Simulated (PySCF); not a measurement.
Open-shell species derived from `FC1=CCC=CC=C1`. All by UKS B3LYP (pcH-1 on C F H) in PySCF, non-relativistic with spin–orbit coupling as a perturbation, on GFN2-xTB geometries; isolated species, one conformer each; SCF stability not tested. Couplings are magnitudes for isotopes of over 50 % abundance, averaged over nuclei equivalent by connectivity (but not across a short bond from an atom whose three angles sum to over 350°); populations are Mulliken's. Couplings are sensitive to structure, and on GFN2-xTB geometries they can be far from those on DFT ones.

```json
{"species": "FC1=CCC=[C]C=C1", "change": "H removed from sp2 C", "⟨S²⟩": "0.795", "g1": "2.0021", "g2": "2.0022", "g3": "2.0025", "largest spin population on": "carbon bonded to 2 C (0.78)", "largest couplings": "1 × 1H 61 MHz, 1 × 1H 49 MHz, 2 × 1H 21 MHz, 1 × 1H 15 MHz, and 2 smaller"}
{"species": "F[C@@H]1[CH]CC=CC=C1", "change": "H added to sp2 C", "⟨S²⟩": "0.755", "g1": "2.0018", "g2": "2.0024", "g3": "2.0029", "largest spin population on": "carbon bonded to 2 C and H (0.99)", "largest couplings": "1 × 1H 153 MHz, 1 × 19F 64 MHz, 1 × 1H 55 MHz, 1 × 1H 25 MHz, and 5 smaller"}
{"species": "FC1=CCC[CH]C=C1", "change": "H added to sp2 C", "⟨S²⟩": "0.788", "g1": "2.0021", "g2": "2.0025", "g3": "2.0026", "largest spin population on": "carbon bonded to 2 C and H (0.54)", "largest couplings": "1 × 1H 36 MHz, 2 × 1H 35 MHz, 2 × 1H 30 MHz, 1 × 1H 29 MHz, and 3 smaller"}
{"species": "FC1=CCC=CC[CH]1", "change": "H added to sp2 C", "⟨S²⟩": "0.776", "g1": "2.0022", "g2": "2.0026", "g3": "2.0027", "largest spin population on": "carbon bonded to 2 C and H (0.64)", "largest couplings": "4 × 1H 48 MHz, 2 × 1H 41 MHz, 1 × 19F 31 MHz, 2 × 1H 8 MHz"}
```

Problem. Predict the same entries for `C1C[C](C=CC=C1)F` [radical] (H added to sp2 C).

Solution. ⟨S²⟩: 0.787; g1: 2.0020; g2: 2.0033; g3: 2.0037; largest spin population on: carbon bonded to 2 C and H (0.55); largest couplings: 1 × 19F 72 MHz, 1 × 1H 36 MHz, 2 × 1H 31 MHz, 2 × 1H 29 MHz, and 3 smaller. The Mulliken spin populations are largest on C4 (+0.55), C6 (+0.46), C2 (+0.42) and C5 (-0.22). Three atoms exceed +0.15. The positive populations add up to 1.52 and the negative ones to -0.52, together 2S = 1. The angles at C4 add up to 360.0°, so it is planar. (Numbering: [F:1][C:2]1[CH:3]=[CH:4][CH:5]=[CH:6][CH2:7][CH2:8]1 (hydrogens: H9 on C3; H10 on C4; H11 on C5; H12 on C6; H13, H14 on C7; H15, H16 on C8).)

Problem. How many first-order lines does each doublet give under fast tumbling, over what width, and where is its centre at 9.5 GHz?

Solution. 
```csv
species,lines,width (mT),centre (mT)
F[C]1C=CC=CCC1,288,10.1,338.87
FC1=CCC=[C]C=C1,96,6.6,338.99
F[C@@H]1[CH]CC=CC=C1,512,12.0,338.98
FC1=CCC[CH]C=C1,288,9.3,338.97
FC1=CCC=CC[CH]1,90,11.5,338.95
```

Splittings under 0.05 mT aren't counted.

Means can hide wide spreads in the frozen geometry: FC1=CCC=CC[CH]1, 4 × 1H from 4 to 93 MHz (mean 48); FC1=CCC[CH]C=C1, 2 × 1H from 15 to 55 MHz (mean 35); FC1=CCC[CH]C=C1, 2 × 1H from 11 to 49 MHz (mean 30); F[C]1C=CC=CCC1, 2 × 1H from 13 to 50 MHz (mean 31); F[C]1C=CC=CCC1, 2 × 1H from 12 to 46 MHz (mean 29). The drawing needn't show where the spin sits: the atom drawn as the radical centre holds a spin population of 0.42 in F[C]1C=CC=CCC1 and 0.47 in FC1=CCC[CH]C=C1.

Time and hardware: 5 timed runs behind this (inputs of 14 to 16 atoms) took 59 to 83 s of wall time each (median 78 s), on one thread of Arm Neoverse V1 or Arm Neoverse V2. The hosts were shared with other jobs.
